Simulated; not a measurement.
Reaction (ligand exchange at a B–N bond): `BN([SiH3])[SiH2]C` + `BNCC` → `BN(B)CC` + `C[SiH2]N[SiH3]`

Program: an electronic-structure code. Geometries: PBE0-D4/def2-TZVP. ΔE: electronic, gas phase. CCSD(T)/CBS adds triple-zeta CCSD(T) − MP2 to the extrapolated MP2 energy (def2 sets, frozen cores). DFT in def2-TZVPP. HSE06 is defined as in plane-wave codes. Each species was taken in one conformer, which may not be the lowest.

Task: Is it downhill or uphill in electronic energy at CCSD(T)/CBS, and by how much? (Estimate.)

Result: the program gave: Uphill: ΔE = +6.8 kcal/mol.

Task: What do these levels give: r2SCANh-D4, HSE06-D4, ωB97M-V, B2PLYP, revPBE, BLYP, r2SCAN, PBE0, CAM-B3LYP, CCSD(T)/def2-SVP, SCS-MP2/def2-TZVPP, SCS-MP2/def2-QZVPP? (Best estimate.)

Result: Computed: r2SCANh-D4 7.4, HSE06-D4 7.8, ωB97M-V 7.2, B2PLYP 6.9, revPBE 8.1, BLYP 7.6, r2SCAN 7.6, PBE0 7.5, CAM-B3LYP 6.8, CCSD(T)/def2-SVP 9.4, SCS-MP2/def2-TZVPP 6.4, SCS-MP2/def2-QZVPP 6.2 kcal/mol.

Largest T1 diagnostic among the species: 0.012.

From BLYP to BHLYP (50 % exact exchange), in def2-TZVPP and without D4, ΔE moves by −1.6 kcal/mol. At CCSD(T), def2-SVP lies +2.6 kcal/mol from the extrapolated value and def2-TZVPP +0.3 kcal/mol.

Wall times of runs on species here: PBE0-D4/def2-TZVP vibrational analysis (4 runs), 90 s to 2.9 min each. They ran on 2 to 4 threads of various AMD EPYC and Intel Xeon processors (where recorded), plus one NVIDIA H100 GPU for one of the runs. Some shared hosts and GPUs; development build.
